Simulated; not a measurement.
The thorium ion Th2+, 88 electrons, occupied as [Rn] 5f1 6d1.

All-electron calculation, Dirac Kohn-Sham, BLYP, spin-unpolarised, spherical densities, finite nucleus; open shells fill j = l - 1/2 first; Fermi nuclear charge, rms radius 5.7848 fm. Program: a radial shooting solver on a logarithmic mesh with Libxc functionals.

Energy parts (Ry):
total: -53045.4451
kinetic: 64147.1515
electron-nucleus: -136072.7006
Hartree: 19801.0725
exchange-correlation: -920.9685

Orbitals (lengths in bohr, moments of r in powers of bohr; r(max) is where P^2 peaks):
orbital  occ.  eigenvalue (Ry)      <r^2>   <1/r>    r(max)
1s1/2       2        -8061.467  0.0002787   117.8  0.008453
2s1/2       2        -1493.880   0.004120   29.66   0.05021
2p1/2       2        -1440.885   0.002849   29.64   0.03601
2p3/2       4        -1188.529   0.004017   22.22   0.04469
3s1/2       2        -374.7441    0.02664   10.82    0.1416
3p1/2       2        -350.3582    0.02397   10.73    0.1311
3p3/2       4        -292.5641    0.03013   8.776    0.1484
3d3/2       4        -253.1077    0.02267   8.679    0.1144
3d5/2       6        -241.2440    0.02432   8.275    0.1190
4s1/2       2        -94.59792     0.1243   4.631    0.3156
4p1/2       2        -83.63044     0.1243   4.524    0.3116
4p3/2       4        -68.73545     0.1525   3.850    0.3455
4d3/2       4        -51.03408     0.1530   3.667    0.3337
4d5/2       6        -48.27860     0.1622   3.526    0.3436
4f5/2       6        -25.05628     0.1589   3.248    0.2941
4f7/2       8        -24.35398     0.1636   3.194    0.2985
5s1/2       2        -21.27178     0.5457   2.035    0.6610
5p1/2       2        -17.08857     0.5972   1.923    0.6819
5p3/2       4        -13.67857     0.7346   1.676    0.7540
5d3/2       4         -7.54475     0.9561   1.448    0.8226
5d5/2       6         -7.04610      1.018   1.395    0.8468
5f5/2       1         -0.99625      3.411  0.8174     1.165
5f7/2       0         -0.95271      3.633  0.7945     1.190
6s1/2       2         -4.06257      2.696  0.8533     1.424
6p1/2       2         -2.87957      3.409  0.7528     1.561
6p3/2       4         -2.32679      4.360  0.6532     1.754
6d3/2       1         -1.02289      9.285  0.4437     2.385
6d5/2       0         -0.98051      9.969  0.4266     2.477

The highest occupied level is 5f5/2 at -13.555 eV. For comparison, the ionisation energy in NIST's Atomic Spectra Database is 18.32 eV (semi-empirical). In exact Kohn-Sham theory the highest level is minus the ionisation energy, but local and semilocal functionals leave it too shallow, through self-interaction and a potential that decays too fast; potentials with the right tail come closer. The electron density at the nucleus is 5.218e+06 e/bohr^3. Summed over all electrons, <r^2> = 62.94 bohr^2, which gives a Langevin (diamagnetic) susceptibility term of -49.9 x 10^-6 cm^3/mol. The density falls to 0.001 e/bohr^3 at r = 4.15 bohr.

Beside tabulated values, note that spin-unpolarised runs miss the spin-polarisation part of the exchange energy of open shells.

Time and hardware: the run behind this took 0.15 s (wall time) on one thread (processor not recorded).
